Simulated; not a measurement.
Reaction (substitution at a C–C bond): hexafluoroethane + `O=CO` → `O=COC(F)(F)F` + trifluoromethane

Calculated with an electronic-structure code (gas phase, PBE0-D4/def2-TZVP geometries, no zero-point term in ΔE). CBS: MP2 limit from def2 TZ/QZ plus the TZ coupled-cluster correction, frozen cores. This one scheme is used for every species. DFT in def2-TZVPP. Each species was taken in one conformer, which may not be the lowest.

`FC(F)(F)C(F)(F)F`:

Cartesian coordinates in Å:
```
F -1.048 -1.298 -0.520
C 0.116 -0.725 -0.246
F 0.734 -1.426 0.693
F 0.862 -0.714 -1.341
C -0.116 0.725 0.246
F -0.861 0.714 1.342
F 1.048 1.298 0.518
F -0.736 1.425 -0.693
```

`O=CO`:

Cartesian coordinates in Å:
```
O -0.533 -0.881 -0.851
C -0.093 -0.382 0.141
O 0.363 0.870 0.235
H -0.004 -0.884 1.115
H 0.267 1.277 -0.640
```

`O=COC(F)(F)F`:

Cartesian coordinates in Å:
```
O -0.989 -0.545 -1.484
C 0.169 -0.397 -1.297
O 0.751 0.016 -0.130
C -0.048 0.298 0.954
F 0.762 0.668 1.931
F -0.889 1.286 0.700
F -0.733 -0.762 1.347
H 0.977 -0.564 -2.021
```

`FC(F)F`:

```xyz
5

F    -0.352    1.192    0.420
C     0.054   -0.012    0.023
F    -0.835   -0.915    0.432
F     0.091   -0.028   -1.308
H     1.041   -0.236    0.434
```

CCSD(T)/CBS gives +10.1 kJ/mol.

(1) Another level gave +9.9 kJ/mol. Which?
A. CCSD/def2-TZVPP
B. HF/def2-TZVPP
C. BLYP-D4/def2-TZVPP
D. LDA (SPW92)/def2-TZVPP

Largest T1 diagnostic among the species: 0.016.

Results:

(1) C. BLYP-D4 9.9, CCSD/def2-TZVPP 5.5, HF/def2-TZVPP -4.0, LDA (SPW92) 15.0 kJ/mol.

In def2-TZVPP, CCSD(T) changes the Hartree–Fock value by +10.1 kJ/mol (the triples alone add +0.7 kJ/mol) and MP2 changes it by +10.8 kJ/mol. From BLYP to BHLYP (50 % exact exchange), in def2-TZVPP and without D4, ΔE moves by −5.1 kJ/mol. Leaving LDA and LC-ωPBE aside and taking each functional with its dispersion term where it has one, the values, not all of them listed here, spread over 8.6 kJ/mol, from BHLYP-D4 to PBE-D4.

CCSD(T)/CBS has its own doubt, a few kJ/mol and more with outer-core shells, so smaller differences from it don't rank the levels.

Wall times of runs on species here (5 to 8 atoms): BLYP-D4/def2-TZVPP single point (4 runs), 0.6 to 3.8 s each on 2 to 4 threads; PBE0-D4/def2-TZVPP single point (4 runs), 0.65 to 5.5 s each on 2 to 4 threads; PBE0-D4/def2-TZVP relaxation (4 runs), 3.8 to 19 s each on 2 to 4 threads, plus one NVIDIA H100 GPU for one of the runs; PBE0-D4/def2-TZVP vibrational analysis (4 runs), 11 to 56 s each on 2 to 4 threads, plus one NVIDIA H100 GPU for one of the runs. They ran on various AMD EPYC and Arm Neoverse processors. The hosts and some GPUs were shared with other jobs. The program was a development build.
